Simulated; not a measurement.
System: H2GeO, charge 0, singlet. H2GeO (SMILES [OH][GeH]).
B3LYP-D3(BJ)/def2-TZVP minimum from the program:
```xyz
4

Ge    -0.2357    -0.1982     0.2492
H     -1.4067    -0.0497    -0.8648
O      1.0260     0.6744    -0.6940
H      0.7418     0.9956    -1.5564
```
Charge 0, spin multiplicity 1.

Property: atomisation energy (electronic, to ground-state atoms), in kcal/mol. UHF or UKS for unpaired electrons; spin-orbit terms are left out. Cores are frozen in correlated methods (noble-gas shells, and filled d and f shells in the p block). No relativity. CBS(X,Y): correlation extrapolated as X^-3, Hartree-Fock from the larger set (Q,5: extrapolated as (X+1)exp(-9√X)). A bracket is a step between two methods taken in the basis named. Double hybrids freeze cores in their MP2 part. Where a partner has so few electrons that a lower coupled-cluster level is exact, that level stands in.

CCSD(T)/CBS(cc-pVQZ,cc-pV5Z) + [CCSDT(Q) - CCSD(T)]/cc-pVQZ + [CCSDTQ - CCSDT(Q)]/cc-pVDZ gives 281.8 kcal/mol.

### Question
How far off this value is PBE/def2-TZVPD, in which direction, and which of these levels come nearer: B3LYP/def2-TZVPD, B2PLYP/def2-TZVPD, CCSD(T)/CBS(cc-pVQZ,cc-pV5Z)?

### Answer
PBE gives 284.9 kcal/mol, 3.1 kcal/mol above it. Differences of the others: B3LYP/def2-TZVPD -2.8; B2PLYP/def2-TZVPD -4.9; CCSD(T)/CBS(cc-pVQZ,cc-pV5Z) -0.1 kcal/mol. Nearer than PBE: B3LYP/def2-TZVPD, CCSD(T)/CBS(cc-pVQZ,cc-pV5Z).
